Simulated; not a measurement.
`[GeH3][SiH]1CO1` + `C[SiH](C)C` → `C[SiH](C)[GeH3]` + `C[SiH]1CO1`  (redistribution)

Computed with an electronic-structure code on PBE0-D4/def2-TZVP structures; ΔE is electronic, products minus reactants. CCSD(T)/CBS is the MP2 limit (def2-TZVPP, def2-QZVPP) plus CCSD(T) − MP2 in def2-TZVPP, frozen cores. Functionals use def2-TZVPP. For Ge outer-core shells are correlated without core-valence functions, which leaves a few kJ/mol of doubt a bond. Scalar relativity is left out up to krypton.

| level | ΔE (eV) |
| --- | --- |
| ωB97X-V | -0.08 |
| PBE | -0.06 |
| r2SCAN | -0.06 |
| HF/def2-QZVPP | -0.08 |

**Question.** What does CCSD(T)/CBS give? (Best estimate.)

**Answer.** The program gave: -0.07 eV. The listed levels differ from it by -0.01, 0.01, 0.01, -0.01 eV.

Largest T1 diagnostic among the species: 0.014.

CCSD(T)/CBS has its own doubt, a few kJ/mol and more with outer-core shells, so smaller differences from it don't rank the levels.

Wall-clock times of runs on species here: PBE0-D4/def2-TZVP vibrational analysis (2 runs), 2.3 to 4.1 min each. They ran on 2 to 4 threads of Arm Neoverse V2 (where recorded). Some shared hosts; development build.
